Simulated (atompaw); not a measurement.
**An all-electron radial function and its pseudo partner (Bk (Z = 97))**

Columns: radius, all-electron u(r) and pseudo u(r) of the 6p shell (level -38.11 eV) of berkelium in the configuration [Xe] 4f14 5d10 5f9 6s2 6p6 6d0 7s0 7p0; LDA (PW92), scalar-relativistic, PAW (atompaw) scheme, atompaw 4.2.0.5.

```tsv
r (bohr)	all-electron	pseudo
0.115	-0.2137	0.0105
0.231	0.3147	0.0416
0.346	0.0556	0.0911
0.462	-0.3710	0.1568
0.577	-0.4711	0.2341
0.692	-0.2899	0.3189
0.808	0.0144	0.4074
0.923	0.3178	0.4933
1.038	0.5660	0.5728
1.154	0.7436	0.6427
1.269	0.8514	0.6984
1.385	0.9033	0.7386
1.500	0.9121	0.7614
1.615	0.8904	0.7670
1.731	0.8478	0.7560
1.846	0.7929	0.7305
1.962	0.7305	0.6924
2.077	0.6659	0.6454
2.192	0.6014	0.5923
2.308	0.5386	0.5356
2.423	0.4797	0.4793
2.538	0.4249	0.4251
2.654	0.3741	0.3743
2.769	0.3284	0.3284
2.885	0.2869	0.2869
3.000	0.2502	0.2502
```

Q: How many radial nodes do the two functions have?

A: The all-electron 6p function has n − l − 1 = 4 (the table is too coarse to show those close to the nucleus); the pseudo-wave has 0, since the states of the same l below it are removed with the core.

Q: Is the pseudo-wave norm-conserving?

A: No, it belongs to a PAW set: the norm inside the radius is not constrained, and the difference is carried by the augmentation charge.

The atompaw run behind this took 11 s (wall time) on one thread (processor not recorded).
